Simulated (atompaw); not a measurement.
**PBE PAW (atompaw) dataset for vanadium, scalar-relativistic all-electron reference.**

The input file (atompaw 4.2.0.5):

```
V 23
GGA-PBE scalarrelativistic loggrid 1500 logderivrange -7 5 301
4 4 3 0 0 0
4 1 0
3 2 3
0 0 0
c
c
v
v
c
v
v
v
2
2.00 1.60 1.80 1.50
n
n
y
0.1
n
custom rrkj gramschmidtortho sinc
3 0 vpsmatchnc
1.10
2.00
1.20
2.00
1.10
1.10
PWSCFOUT
UPFDX 0.0125d0 UPFXMIN -7.d0 UPFZMESH 23.d0
END
```

Command:

```bash
atompaw < V.input > V.log
```

The program printed (summary file):

```
[... start of the log left out ...]
   Valence                  :     -213.41390829464021

 PAW parameters:
       lmax =            2
         rc =    2.0140391602612802
        irc =         1052
   rc_shape =    1.5999771827170324
    rc_vloc =    1.8099276233867354
    rc_core =    1.5105131127728970
   Vloc: VPS match (norm-conservation) with l= 3;e=   0.0000E+00
   Projector type: RRKJ pseudization + Gram-Schmidt ortho.
   Sinc^2 compensation charge shape zeroed at   1.6000E+00

 Number of basis functions     6
 No.   n  nodes  l      Energy         Cp coeff         Occ
  1    3    2    0   -0.5162211E+01  0.1000000E+01  0.2000000E+01
  2    4    3    0   -0.3456082E+00 -0.1159359E+00  0.2000000E+01
  3    3    1    1   -0.3236973E+01  0.1000000E+01  0.6000000E+01
  4    4    2    1   -0.1061224E+00 -0.5035885E+00  0.0000000E+00
  5    3    0    2   -0.3795907E+00  0.1000000E+01  0.3000000E+01
  6  999    1    2    0.1000000E+00 -0.7059074E-03  0.0000000E+00

 Eigenvalues of overlap operator (in the basis of projectors):
    1       -1.57015970E+00
    2       -6.83954801E-02
    3        2.00124733E-02
    4        1.37485000E+00
    5        1.22738550E+01
    6        2.86536100E+01

The overlap operator has at least one negative eigenvalue!
It might be not positive definite...
Program is stopping.
This probably means that your projectors are too similar
or that your PAW basis is incomplete.
Advice: try to change your input parameters (f.i. : reference energies).
```

The run stopped because the overlap operator built from these waves and projectors is not positive definite.

The run took about 4 s on one core of a shared server CPU.
